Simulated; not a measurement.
Results of a calculation; reference values are marked as such.
Question: Successive ionisation energies (eV) of one element, from differences of total energies of ions in their ground configurations, starting at charge 44: 2219.9, 2297.9, 2376.8, 2476.0, 2557.9, 2640.6, 2724.3, 2808.8, 2894.1, 2980.3, 3440.8, 3520.7, 3600.9, 3681.5, 3762.2, 3864.4, 3947.6, 4031.1, 4114.9, 4198.7, 4713.0, 4795.1. Code: a radial shooting solver on a logarithmic mesh with Libxc functionals. Model: scalar-relativistic Kohn-Sham, BLYP, spin-polarised, spherical densities, finite nucleus; open shells are filled with parallel spins first (spin-orbit coupling, left out, can overturn this in heavy ions); Fermi nuclear charge, rms radius 5.89 fm (estimated from 0.836 A^(1/3) + 0.57 fm). Which element is it?

Answer: Fermium (Z = 100). The first species listed is Fm44+ in [Kr] 4d10 4f10, the last Fm65+ in [Ar] 3d10 4s2 4p5.

Cost: 23 timed runs behind this needed 0.22 to 0.3 s of wall time each (median 0.27 s), on one thread (processor not recorded).
